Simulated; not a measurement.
The americium ion Am83.25+, configuration [Ne] 3s1.75 (fractional occupations, a model configuration). Method: scalar-relativistic Kohn-Sham, PBE, spin-unpolarised, spherical densities, finite nucleus; Fermi nuclear charge, rms radius 5.9048 fm; computed with a radial shooting solver on a logarithmic mesh with Libxc functionals.

Unscreened Slater integrals over Kohn-Sham orbitals (eV).

integral,value
"F0(3s,3s)",186.49
"F0(3s,2p)",242.80
"G1(3s,2p)",26.424
"F0(3s,2s)",240.36
"G0(3s,2s)",21.579
"F0(3s,1s)",286.83
"G0(3s,1s)",16.767
"F0(2p,2p)",491.27
"F2(2p,2p)",230.70
"F0(2p,2s)",469.60
"G1(2p,2s)",274.11
"F0(2p,1s)",674.11
"G1(2p,1s)",126.35
"F0(2s,2s)",457.39
"F0(2s,1s)",656.65
"G0(2s,1s)",72.034
"F0(1s,1s)",2015.4

The run behind this took 0.06 s on one thread (processor not recorded).
